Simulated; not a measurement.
Isoelectronic series with 30 electrons, each ion in its NIST ground configuration. Calculated with a radial shooting solver on a logarithmic mesh with Libxc functionals: scalar-relativistic Kohn-Sham, PBEsol, spin-polarised, spherical densities, finite nucleus; Fermi nuclear charge, rms radius of each element as measured or else 0.836 A^(1/3) + 0.57 fm. Total energies (hartree) and mean radii <r> (bohr) (* marks an orbital that is empty in some or all of the ions):

ion    configuration  E (hartree)     5s*     4p*      4s      3d      3p
Lr73+  [Ar] 3d10 4s2  -32356.3106  0.3993  0.2544  0.2401  0.1164  0.1279
Rf74+  [Ar] 3d10 4s2  -33133.5663  0.3934  0.2511  0.2364  0.1150  0.1263
Db75+  [Ar] 3d10 4s2  -33924.8239  0.3876  0.2478  0.2329  0.1136  0.1247
Sg76+  [Ar] 3d10 4s2  -34730.4220  0.3819  0.2446  0.2294  0.1123  0.1231
Bh77+  [Ar] 3d10 4s2  -35550.7164  0.3763  0.2415  0.2259  0.1110  0.1216
Hs78+  [Ar] 3d10 4s2  -36386.3501  0.3708  0.2385  0.2225  0.1097  0.1201
Mt79+  [Ar] 3d10 4s2  -37236.1846  0.3654  0.2355  0.2192  0.1085  0.1186
Ds80+  [Ar] 3d10 4s2  -38102.1901  0.3601  0.2326  0.2159  0.1072  0.1172

Cost: 8 timed runs behind this took 0.23 s of wall time each, on one thread (processor not recorded).
